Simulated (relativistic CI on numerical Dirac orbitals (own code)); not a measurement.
## Sensitivity of the levels of Mt⁹¹⁺ to α and to the nuclear radius

Computed by Dirac-Coulomb-Breit CI, orbitals from a KLI potential per configuration, derivatives by finite differences, unscaled Slater integrals, QED left out (own radial code, finite nucleus).

CI space (outside the closed core [Ne]): 3s²3p⁶, 3s²3p⁵3d, 3s²3p⁴3d², 3s3p⁶3d, 3p⁶3d², 3s3p⁵3d², 3s²3p⁴3d4s, 3s²3p⁵4s. Levels of other configurations are missing.

With x = (α/α₀)² − 1 an excitation energy changes as ω = ω₀ + qx; K = 2q/ω₀ is the relative enhancement. Terms are leading LS components, so labels can repeat. The field-shift factor is F = δν/δ⟨r²⟩ for the transition from the lowest level.

Lowest level 3s²3p⁶ ¹S0.

```csv
Level,ω₀ (cm⁻¹),q (cm⁻¹),F (GHz/fm²)
3s²3p⁵3d ³P°0,3311169,397700,573
3s²3p⁵3d ³P°1,3479404,400700,591
3s²3p⁵3d ³F°3,3489736,360900,599
3s²3p⁵3d ³D°2,3555676,386200,592
3s²3p⁴3d² ⁵D0,6747223,832900,1270
3s²3p⁴3d² ⁵D1,6875052,834700,1260
3s²3p⁴3d² ³F3,6877670,799700,1280
3s²3p⁴3d² ³F2,6925742,824800,1260
3s²3p⁴3d² ³G4,6929952,774900,1280
3s²3p⁴3d² ³F2,7115195,841000,1250
3s²3p⁵3d ³F°4,7156121,4.308e+06,1460
3s²3p⁵3d ¹D°2,7234277,4.337e+06,1420
3s²3p⁴3d² ³P2,7316655,859800,1280
3s²3p⁵3d ³D°3,7377413,4.34e+06,1440
3s²3p⁴3d² ³P0,7587078,903300,1260
3s²3p⁵3d ¹P°1,7768082,4.378e+06,1430
3s²3p⁴3d² ⁵F4,10499295,4.727e+06,2120
3s²3p⁴3d² ⁵G5,10535446,4.704e+06,2120
3s²3p⁴3d² ³F3,10602535,4.742e+06,2100
3s²3p⁴3d² ³P2,10614912,4.763e+06,2100
3s²3p⁴3d² ⁵D4,10670122,4.721e+06,2120
3s²3p⁴3d² ⁵P3,10694963,4.765e+06,2110
3s²3p⁴3d² ³G5,10701321,4.702e+06,2130
```

At this charge energies of transitions that change n are usually good to better than 1 %, and those within a shell (Δn = 0) to a few per cent.

Task: Which transition from the lowest level has the largest |K|?

Result: 3s²3p⁵3d ³F°4 at 7156121 cm⁻¹, K = 1.2.
